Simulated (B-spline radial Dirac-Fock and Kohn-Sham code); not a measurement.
**X-ray emission lines of Fm¹⁹⁺**

System: fermium as Fm¹⁹⁺, configuration [Xe] 4f14 5d10 5f1 6s2.

Calculated with a radial atomic solver, using ΔSCF Dirac-Fock with Breit, self-energy and vacuum polarisation, finite nucleus, configuration average. A line energy is the difference of two single-hole energies; the list is a selection of electric-dipole transitions between resolved j subshells. No correlation.

```
 line  energy (eV)  wavelength (Å)
 Kβ2'     140540.7        0.088219
Kβ2''     140163.8        0.088457
  Kβ1     136500.9        0.090830
  Kβ3     135130.6        0.091751
  Kα1     121051.0         0.10242
  Kα2     115277.1         0.10755
  Lγ4      27341.0         0.45347
  Lγ6      26529.7         0.46734
  Lγ3      26207.9         0.47308
  Lγ2      25831.0         0.47998
  Lγ1      25576.0         0.48477
  Lγ5      24686.9         0.50223
```
